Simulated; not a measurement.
# What each rung costs, and what it gives

Saddle point of C2H6BFO, singlet (C₂H₆BFO ([CH3][CH2][B]([OH])[F]) → C₂H₆ (CC) + BOF; bonds formed: C2–H5; bonds broken: B1–C2, O4–H5), PBE0-D4/def2-TZVP structure:

B1  (-0.421, -0.172, 1.440)
C2  (0.614, 0.140, -0.019)
C3  (-0.227, -0.130, -1.257)
O4  (-0.569, 0.871, 2.158)
H5  (0.174, 0.921, 0.945)
F6  (-0.815, -1.436, 1.424)
H7  (1.344, -0.643, 0.205)
H8  (1.229, 1.042, -0.164)
H9  (-0.949, 0.672, -1.422)
H10  (0.400, -0.202, -2.148)
H11  (-0.780, -1.065, -1.161)
(Å)

Barriers are electronic and count from the start structure reached by relaxing down the imaginary mode.

Program: an electronic-structure code. Basis: as named in each row. Cores are frozen in the correlated methods. B3LYP uses VWN-RPA correlation. Extrapolation: Hartree–Fock as exp(−7.88 √X), correlation as X^−2.97.

Times are rough, for one single point on 4 threads of a shared host (Arm Neoverse V2).

The estimate by CCSD(T) at an estimated basis limit (MP2 extrapolated from triple and quadruple zeta, plus CCSD(T) − MP2 in triple zeta) is 2.903 eV.

| method | basis | time (s) | barrier (eV) | method less estimate |
| --- | --- | --- | --- | --- |
| HF | STO-3G | under 1 | 5.857 | 2.954 |
| PBE-D4 | STO-3G | under 1 | 3.569 | 0.665 |
| SPW92 | def2-SVP | under 1 | 2.343 | -0.560 |
| B3LYP-D4 | 6-31G | under 1 | 3.088 | 0.185 |
| PBE-D4 | def2-SVP | under 1 | 2.442 | -0.461 |
| PBE0-D4 | def2-SVP | under 1 | 2.737 | -0.166 |
| SPW92 | def2-TZVPP | under 1 | 2.394 | -0.510 |
| PBE-D4 | def2-TZVPP | 1 | 2.487 | -0.417 |
| BLYP-D4 | def2-TZVPP | 2 | 2.613 | -0.291 |
| B3LYP-D4 | def2-TZVPP | 2 | 2.827 | -0.076 |
| BHLYP-D4 | def2-TZVPP | 2 | 3.146 | 0.242 |
| PBE0-D4 | def2-TZVPP | 2 | 2.764 | -0.140 |
| CAM-B3LYP-D4 | def2-TZVPP | 2 | 2.915 | 0.011 |
| wB97M-V | def2-SVP | 3 | 2.836 | -0.067 |
| r2SCAN0-D4 | def2-TZVPP | 3 | 2.869 | -0.034 |
| r2SCAN-D4 | def2-TZVPP | 3 | 2.675 | -0.228 |
| CCSD(T) | def2-SVP | 4 | 2.922 | 0.018 |
| B2PLYP | def2-TZVPP | 4 | 2.838 | -0.065 |
| PBE-QIDH | def2-TZVPP | 4 | 2.894 | -0.010 |
| RPA on PBE | def2-TZVPP | 4 | 2.870 | -0.034 |
| wB97X-V | def2-TZVPP | 6 | 2.903 | 0.000 |
| wB97M-V | def2-TZVPP | 6 | 2.864 | -0.039 |
| B97M-V | def2-TZVPP | 7 | 2.832 | -0.071 |
| MP2 | def2-QZVPP | 15 | 2.779 | -0.125 |
| CCSD(T) | def2-TZVPP | 110 | 2.912 | 0.008 |

All methods are single points on the PBE0-D4 structures.

No T1 diagnostic of these runs exceeds 0.015.

Labels in which every atom is bracketed show which atoms are joined, not bond orders.
